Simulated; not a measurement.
The nuclear charge of the bismuth ion Bi2+ is varied continuously with 81 electrons held in [Hg] 6p1. All-electron calculation, scalar-relativistic Kohn-Sham, PBEsol, spin-polarised, spherical densities, finite nucleus; open shells are filled with parallel spins first (spin-orbit coupling, left out, can overturn this in heavy ions); Fermi nuclear charge, rms radius 5.5211 fm. Program: a radial shooting solver on a logarithmic mesh with Libxc functionals. By the Hellmann-Feynman theorem dE/dZ = E(electron-nucleus)/Z, the electronic potential at the nucleus (averaged over a nucleus of fixed radius). The scalar-relativistic energy here is not variational (the density holds large components alone), so the two differ by a part that grows with Z.

| Z | E (hartree) | E(electron-nucleus)/Z (hartree) | HOMO | e(HOMO) (eV) | <r> HOMO (bohr) |
|---|---|---|---|---|---|
| 82 | -20870.2102 | -635.059 | 6p | -10.243 | 2.983 |
| 82.1 | -20934.3995 | -636.276 | 6p | -11.113 | 2.935 |
| 82.2 | -20998.7137 | -637.495 | 6p | -11.999 | 2.890 |
| 82.3 | -21063.1527 | -638.714 | 6p | -12.902 | 2.848 |
| 82.4 | -21127.7167 | -639.934 | 6p | -13.822 | 2.808 |
| 82.5 | -21192.4058 | -641.155 | 6p | -14.757 | 2.770 |
| 82.6 | -21257.2200 | -642.376 | 6p | -15.707 | 2.733 |
| 82.7 | -21322.1595 | -643.599 | 6p | -16.673 | 2.699 |
| 82.8 | -21387.2244 | -644.823 | 6p | -17.653 | 2.666 |
| 82.9 | -21452.4147 | -646.047 | 6p | -18.649 | 2.634 |
| 83 | -21517.7307 | -647.273 | 6p | -19.658 | 2.603 |
| 83.1 | -21583.1723 | -648.499 | 6p | -20.682 | 2.574 |
| 83.2 | -21648.7398 | -649.727 | 6p | -21.720 | 2.546 |
| 83.3 | -21714.4332 | -650.955 | 6p | -22.771 | 2.519 |
| 83.4 | -21780.2526 | -652.185 | 6p | -23.837 | 2.493 |
| 83.5 | -21846.1982 | -653.416 | 6p | -24.915 | 2.467 |
| 83.6 | -21912.2701 | -654.647 | 6p | -26.007 | 2.443 |
| 83.7 | -21978.4683 | -655.880 | 6p | -27.112 | 2.419 |
| 83.8 | -22044.7931 | -657.114 | 6p | -28.230 | 2.396 |
| 83.9 | -22111.2445 | -658.348 | 6p | -29.361 | 2.374 |
| 84 | -22177.8226 | -659.584 | 6p | -30.505 | 2.352 |

The central difference of E at Z = 83 is -653.788 hartree, to compare with the third column; the second derivative is -12.6 hartree.

Time and hardware: 21 timed runs behind this took 0.22 to 0.24 s of wall time each (median 0.23 s), on one thread (processor not recorded).
